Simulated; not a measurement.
U3+, configuration [Rn] 5f3. Calculated with a radial shooting solver on a logarithmic mesh with Libxc functionals: scalar-relativistic Kohn-Sham, Wu-Cohen GGA, spin-polarised, spherical densities, point nucleus; open shells are filled with parallel spins first (spin-orbit coupling, left out, can overturn this in heavy ions).

Normalised radial functions P(r) = r R(r), r in bohr:

r	6s down	6p up	5f down
0.001522	0.0856	0.0043	0.0000
0.002047	0.0999	0.0068	0.0000
0.002752	0.1139	0.0109	0.0000
0.0037	0.1252	0.0172	0.0000
0.004934	0.1304	0.0266	0.0000
0.006634	0.1249	0.0409	0.0000
0.00892	0.1024	0.0613	0.0001
0.0119	0.0586	0.0878	0.0002
0.01599	-0.0107	0.1202	0.0006
0.0215	-0.0964	0.1512	0.0017
0.02868	-0.1707	0.1660	0.0046
0.03856	-0.1931	0.1431	0.0119
0.05184	-0.1140	0.0598	0.0291
0.0697	0.0673	-0.0787	0.0657
0.09297	0.2430	-0.2042	0.1315
0.125	0.2384	-0.2058	0.2361
0.168	-0.0409	-0.0061	0.3581
0.2241	-0.3477	0.2560	0.4313
0.3013	-0.2724	0.2876	0.3656
0.4051	0.2359	-0.0589	0.0993
0.5404	0.5585	-0.4358	-0.2992
0.7265	0.1760	-0.3600	-0.6863
0.9768	-0.6044	0.2192	-0.8774
1.313	-1.0002	0.7763	-0.8317
1.752	-0.7978	0.8756	-0.6410
2.355	-0.3712	0.5817	-0.3995
3.166	-0.0975	0.2334	-0.1936
4.223	-0.0140	0.0565	-0.0706
5.677	-0.0008	0.0064	-0.0156

6s down: eigenvalue -69.597 eV, 5 radial nodes at r = 0.0154, 0.0632, 0.163, 0.358, 0.778 bohr, <r> = 1.47 bohr, 90 % of the charge inside 2.08 bohr. 6p up: eigenvalue -46.148 eV, 4 radial nodes at r = 0.0595, 0.169, 0.390, 0.886 bohr, <r> = 1.78 bohr, 90 % of the charge inside 2.54 bohr. 5f down (empty): eigenvalue -24.802 eV, 1 radial node at r = 0.438 bohr, <r> = 1.42 bohr, 90 % of the charge inside 2.29 bohr.

Run time: the calculation behind this took 0.36 s on one thread (processor not recorded).
